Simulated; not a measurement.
```yaml
crystal:
  periodic: [false, false, false]
  atoms:
    - {symbol: K, position_ang: [-1.457732, -1.450699, -4.495773]}
    - {symbol: Cl, position_ang: [-1.594481, -1.588720, -1.503529]}
    - {symbol: K, position_ang: [-1.526505, -1.523025, 1.526985]}
    - {symbol: Cl, position_ang: [-1.524219, -1.523023, 4.548704]}
    - {symbol: Cl, position_ang: [-1.526662, 1.527379, -4.546457]}
    - {symbol: K, position_ang: [-1.524488, 1.527454, -1.524734]}
    - {symbol: Cl, position_ang: [-1.587598, 1.593336, 1.505884]}
    - {symbol: K, position_ang: [-1.446830, 1.454845, 4.497921]}
    - {symbol: Cl, position_ang: [1.520120, -1.528013, -4.548404]}
    - {symbol: K, position_ang: [1.521874, -1.527583, -1.526726]}
    - {symbol: Cl, position_ang: [1.589657, -1.593152, 1.503689]}
    - {symbol: K, position_ang: [1.453831, -1.454301, 4.495899]}
    - {symbol: K, position_ang: [1.451253, 1.450088, -4.498053]}
    - {symbol: Cl, position_ang: [1.591889, 1.588604, -1.506054]}
    - {symbol: K, position_ang: [1.528599, 1.523224, 1.524474]}
    - {symbol: Cl, position_ang: [1.531301, 1.523587, 4.546154]}
basis:
  gaussian: {orbitals: def2-TZVP}
magnetization: {spin_polarized: true, initial_magnetization: 2}
hamiltonian: {xc: pbe0, dispersion: d4}
scf: {omitted_lower_state_checks: [starts]}
output: {orbitals: {seedname: orbitals}}
```

```sh
$ dft run in.yaml --threads 4 --pin off --events-out ev --progress --plain --max-ram 6963MiB
```

Problem. Does this run fit into the memory that it is given?

Solution. No. It has 560 basis functions, and the program plans for 16 GiB where 7 GiB are given.

Cost: the PBE0-D4/def2-TZVP single point behind this (16 atoms in its input) lasted 29 s of wall time on 4 threads of Intel Xeon at 2.5 GHz. The host was shared, and the program was a development build.
